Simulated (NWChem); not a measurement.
System: CH₆AlClO; SMILES of its parts CO.[AlH2][Cl]

Excerpt of the output:

```
             Northwest Computational Chemistry Package (NWChem) 7.3.0
             --------------------------------------------------------

 C1  symmetry detected

                             Geometry "geometry" -> ""
                             -------------------------

 Output coordinates in angstroms (scale by  1.889725989 to convert to a.u.)

  No.       Tag          Charge          X              Y              Z
 ---- ---------------- ---------- -------------- -------------- --------------
    1 Al                  13.0000     1.09885770    -0.27629178     0.13701496
    2 H                    1.0000     1.50021766     0.03902691     1.65756848
    3 H                    1.0000     2.19600025    -0.28819805    -1.03042841
    4 Cl                  17.0000    -0.60209336    -1.59352559    -0.06622786
    5 C                    6.0000    -1.00688731     1.90585092     0.24644563
    6 O                    8.0000     0.18234729     1.41691072    -0.41138215
    7 H                    1.0000    -0.75896577     2.37906856     1.21845998
    8 H                    1.0000    -1.63949257     1.01493537     0.41345034
    9 H                    1.0000    -1.53417532     2.61932077    -0.41576222
   10 H                    1.0000     0.76939827     2.14718335    -0.68622572

 Effective nuclear repulsion energy (a.u.)     211.7516518995

                                 NWChem DFT Module
                                 -----------------

 Summary of "ao basis" -> "ao basis" (spherical)
 ------------------------------------------------------------------------------
       Tag                 Description            Shells   Functions and Types
 ---------------- ------------------------------  ------  ---------------------
 Al                         def2-svp                 8       18   4s3p1d
 H                          def2-svp                 3        5   2s1p
 Cl                         def2-svp                 8       18   4s3p1d
 C                          def2-svp                 6       14   3s2p1d
 O                          def2-svp                 6       14   3s2p1d

            General Information
            -------------------
          SCF calculation type: DFT
          Wavefunction type:  closed shell.
          No. of atoms     :    10
          No. of electrons :    50
           Alpha electrons :    25
            Beta electrons :    25
          Charge           :     0
          Spin multiplicity:     1
          Use of symmetry is: off; symmetry adaption is: off
          Maximum number of iterations: 150
          AO basis - number of functions:    94
                     number of shells:    46
          Convergence on energy requested:  1.00D-06
          Convergence on density requested:  1.00D-05
          Convergence on gradient requested:  5.00D-04

              XC Information
              --------------
                         B3LYP Method XC Potential
                     Hartree-Fock (Exact) Exchange  0.200
                        Slater Exchange Functional  0.800 local
                    Becke 1988 Exchange Functional  0.720 non-local
              Lee-Yang-Parr Correlation Functional  0.810
                  VWN I RPA Correlation Functional  0.190 local

             Grid Information
             ----------------
          Grid used for XC integration:  medium
          Radial quadrature: Mura-Knowles
          Angular quadrature: Lebedev.
          Tag              B.-S. Rad. Rad. Pts. Rad. Cut. Ang. Pts.
          ---              ---------- --------- --------- ---------
          Al                  1.25       88          11.0       590
          H                   0.35       45          12.0       434
          Cl                  1.00       88          11.0       590
          C                   0.70       49          11.0       434
          O                   0.60       49           8.0       434
          Grid pruning is: on
          Number of quadrature shells:   544
          Spatial weights used:  Erf1

      Superposition of Atomic Density Guess
      -------------------------------------

 Sum of atomic energies:        -816.42657486

      Non-variational initial energy
      ------------------------------

 Total energy =    -817.695757
 1-e energy   =   -1549.231408
 2-e energy   =     519.783999
 HOMO         =      -0.344823
 LUMO         =       0.044265

   convergence    iter        energy       DeltaE   RMS-Dens  Diis-err
 ---------------- ----- ----------------- --------- --------- ---------
 d= 0,ls=0.0,diis     1   -819.3194586213 -1.03D+03  9.49D-03  4.30D-01
 d= 0,ls=0.0,diis     2   -819.3445664952 -2.51D-02  4.84D-03  2.08D-01
 d= 0,ls=0.0,diis     3   -819.3671443737 -2.26D-02  1.19D-03  3.33D-02
 d= 0,ls=0.0,diis     4   -819.3705471265 -3.40D-03  3.64D-04  2.49D-03
 d= 0,ls=0.0,diis     5   -819.3707887253 -2.42D-04  7.60D-05  1.12D-04
  Resetting Diis
 d= 0,ls=0.0,diis     6   -819.3708004721 -1.17D-05  9.01D-06  1.10D-06
 d= 0,ls=0.0,diis     7   -819.3708005875 -1.15D-07  4.69D-06  9.37D-08

         Total DFT energy =     -819.370800587477
      One electron energy =    -1552.579632120006
           Coulomb energy =      584.659428612349
    Exchange-Corr. energy =      -63.202248979293
 Nuclear repulsion energy =      211.751651899474

 Numeric. integr. density =       50.000000462864

                       DFT Final Molecular Orbital Analysis
                       ------------------------------------

[...]
```

Level: B3LYP/def2-SVP, vertical spin-unrestricted ions. Coordinates come from a PBE-D3(BJ)/def2-SVP optimisation.

Problem. Write an input that gives this output.

Solution. Several could match; the one computed here: the input that was run:
```
start job
memory heap 200 mb stack 900 mb global 1100 mb
geometry units angstroms noautoz
  Al     1.043866    -0.300742     0.056327
  H      1.384337    -0.058425     1.604862
  H      2.198260    -0.356187    -1.053217
  Cl    -0.730406    -1.488568    -0.276352
  C     -0.909621     2.020150     0.128665
  O      0.276536     1.467879    -0.482978
  H     -0.681904     2.446523     1.126945
  H     -1.610012     1.171531     0.234063
  H     -1.350531     2.787760    -0.536139
  H      0.926244     2.162636    -0.703564
end
basis spherical
  * library def2-svp
end
dft
  xc b3lyp
  iterations 150
  vectors input atomic output neutral.movecs
end
task dft energy
charge 1
dft
  odft
  mult 2
  vectors input atomic output cation.movecs
end
task dft energy
```
